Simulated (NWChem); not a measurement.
# BH4SCl; SMILES of its parts BCl.S

```xyz
7

B      0.9834     0.2334     0.0000
H      1.6046     0.0810    -1.0309
H      1.6046     0.0810     1.0309
Cl    -0.1847     1.6339     0.0000
S     -0.1152    -1.4851     0.0000
H     -1.0092    -1.2089     0.9786
H     -1.0092    -1.2089    -0.9786
```
Atoms are numbered in this order, from 1.

Level: PBE0/def2-SVP (NWChem), optimised geometry, unscaled harmonic frequencies. 

```tsv
frequency (cm⁻¹)	IR intensity (km/mol)
198	3.8
215	17.8
352	39.2
455	2.7
594	15.5
734	46.5
831	1.1
946	0.1
1056	187.3
1148	42.0
1196	4.3
2533	110.8
2615	116.9
2688	4.7
2707	1.1
```

* **zero-point energy**: 26.1 kcal/mol
* **thermal correction to the enthalpy at 298.15 K (with zero-point energy)**: 29.8 kcal/mol
* **heat capacity Cv**: 16.2 cal/(mol K)
* **entropy at 298.15 K and 1 atm (symmetry number 1)**: 71.4 cal/(mol K)
* **dipole moment**: 4.43 D

Rigid rotor and harmonic oscillator.
